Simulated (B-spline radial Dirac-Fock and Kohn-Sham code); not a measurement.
## Form factor and incoherent scattering function of Tm⁺

System: thulium as Tm⁺, configuration 1s2 2s2 2p6 3s2 3p6 3d10 4s2 4p6 4d10 4f12 5s2 5p6 6s1 6p1 (an excited configuration).

Input file task.json (cfg lists n, l and occupation; rrms is the nuclear radius in fm):

```json
{"items": [{
  "Z": 69,
  "q": 1,
  "cfg": [[1, 0, 2], [2, 0, 2], [2, 1, 6], [3, 0, 2], [3, 1, 6], [3, 2, 10], [4, 0, 2], [4, 1, 6], [4, 2, 10], [4, 3, 12], [5, 0, 2], [5, 1, 6], [6, 0, 1], [6, 1, 1]],
  "A": 169,
  "rrms": 5.2256,
  "do": ["scatter"],
  "s": [0.0, 0.05, 0.1, 0.15, 0.2, 0.25, 0.3, 0.35, 0.4, 0.45, 0.5, 0.6, 0.7, 0.8, 0.9, 1.0, 1.1, 1.2, 1.4, 1.6, 1.8, 2.0, 2.5, 3.0, 3.5, 4.0, 5.0, 6.0],
  "pz": [0, 0.1, 0.2, 0.3, 0.4, 0.5, 0.6, 0.8, 1.0, 1.2, 1.4, 1.6, 1.8, 2.0, 2.5, 3.0, 4.0, 5.0, 7.0, 10.0, 15.0, 20.0, 30.0, 40.0, 60.0, 100.0],
  "hv_scatter": [1000, 2000, 5000, 8047.8, 17479.3, 30000, 50000, 500000]
}]}
```

Run with: `python xray_run.py task.json out`

The computed values come from a B-spline atomic structure program: Dirac-Fock orbitals of the configuration average with a finite nucleus. f₀ is the Fourier transform of the spherical electron density, S the Waller-Hartree incoherent function, and s = sin θ/λ. The electron scattering factor follows from the Mott-Bethe formula f_e = 0.023934 Å⁻¹·(Z − f₀)/s².

```
s (Å⁻¹)      f₀       S  f_e (Å)
      0  68.000   0.000        –
   0.05  66.851   1.470   20.574
    0.1  64.205   4.064   11.476
   0.15  61.128   6.599    8.374
    0.2  57.914   9.106    6.633
   0.25  54.588  11.515    5.519
    0.3  51.245  13.785    4.722
   0.35  48.011  15.930    4.101
    0.4  44.977  17.957    3.593
   0.45  42.184  19.852    3.170
    0.5  39.629  21.604    2.812
    0.6  35.151  24.730    2.250
    0.7  31.353  27.496    1.839
    0.8  28.106  30.022    1.529
    0.9  25.344  32.357    1.290
      1  23.029  34.528    1.100
    1.1  21.118  36.561    0.947
    1.2  19.555  38.473    0.822
    1.4  17.220  41.945    0.632
    1.6  15.533  44.909    0.500
    1.8  14.138  47.363    0.405
      2  12.849  49.379    0.336
    2.5   9.881  53.126    0.226
      3   7.584  55.809    0.163
    3.5   6.122  57.876    0.123
      4   5.266  59.517    0.095
      5   4.287  61.924    0.062
      6   3.496  63.551    0.044
```

f₀ starts at the number of electrons, 68, and has fallen to half at s ≈ 0.63 Å⁻¹. The sum of ⟨r²⟩ over the electrons is 67.50 bohr². For an ion f_e diverges as s goes to zero, because of the net charge.
